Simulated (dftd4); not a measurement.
CH, charge +1, singlet, geometry from GFN2-xTB (a state made from the parent by changing its charge); D4 for wb97x (dftd4 4.2.0).

dftd4 was given this input:
```
$ dftd4 mol.xyz --func wb97x --charge 1 --json dftd4.json --noedisp

# file mol.xyz
2

C     -0.00000000    -0.00000000    -0.17147693
H      0.00000000     0.00000000     1.02886157
```

Problem. What does dftd4 print? Leave out banner, timings and long lists.

Solution. 
```
                    ____  _____ _____     ____  _  _
      -------------|  _ \|  ___|_   _|---|  _ \| || |------------
     |             | | | | |_    | | ___ | | | | || |_           |
     |             | |_| |  _|   | ||___|| |_| |__   _|          |
     |             |____/|_|     |_|     |____/   |_|            |
     |             ===================================           |
     |            E. Caldeweyher, S. Ehlert & S. Grimme          |
     |          Mulliken Center for Theoretical Chemistry        |
     |                    University of Bonn                     |
      -----------------------------------------------------------

Rational (Becke-Johnson) damping: wb97x-D4-ATM
---------------------
  s6         1.0000
  s8         0.5093
  s9         1.0000
  a1         0.0662
  a2         5.4487
 alp        16.0000
--------------------

Dispersion energy:      -1.1905202008655E-04 Eh

[Info] JSON dump of results written to 'dftd4.json'
```
